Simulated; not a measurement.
Consider the cleavage of the Si–Si bond: `FCO[SiH2][SiH3]` + `CC(N)N` → `CC(N)N[SiH3]` + `FCO[SiH3]`.

Program: an electronic-structure code. Geometries: PBE0-D4/def2-TZVP. ΔE: electronic, gas phase. CCSD(T)/CBS is the MP2 limit (def2-TZVPP, def2-QZVPP) plus CCSD(T) − MP2 in def2-TZVPP, frozen cores. One conformer a species, not always the lowest.

```
          species  CCSD/def2-TZVPP energy (Eh)
`FCO[SiH2][SiH3]`                   -795.20930
         `CC(N)N`                   -190.18906
   `CC(N)N[SiH3]`                   -480.45528
      `FCO[SiH3]`                   -504.96302
```

Question: Work out ΔE.

Answer: ΔE = (-480.45528) + (-504.96302) − (-795.20930) − (-190.18906) = -0.01994 Eh = -12.5 kcal/mol. CCSD(T)/CBS gives -11.9 kcal/mol.

Largest T1 diagnostic among the species: 0.013.

In def2-TZVPP, CCSD(T) changes the Hartree–Fock value by +3.5 kcal/mol (the triples alone add +0.4 kcal/mol) and MP2 changes it by +1.3 kcal/mol. From PBE to PBE0 (25 % exact exchange), in def2-TZVPP and without D4, ΔE moves by −1.4 kcal/mol.

Wall-clock times of runs on species here (9 to 15 atoms): PBE0-D4/def2-TZVPP single point (4 runs), 3.3 to 4 s each; CCSD(T)/def2-TZVPP single point (4 runs), 94 s to 18 min each. They ran on 2 to 4 threads of Arm Neoverse V1 or Intel Xeon Platinum 8259CL. The hosts were shared, and the program was a development build.
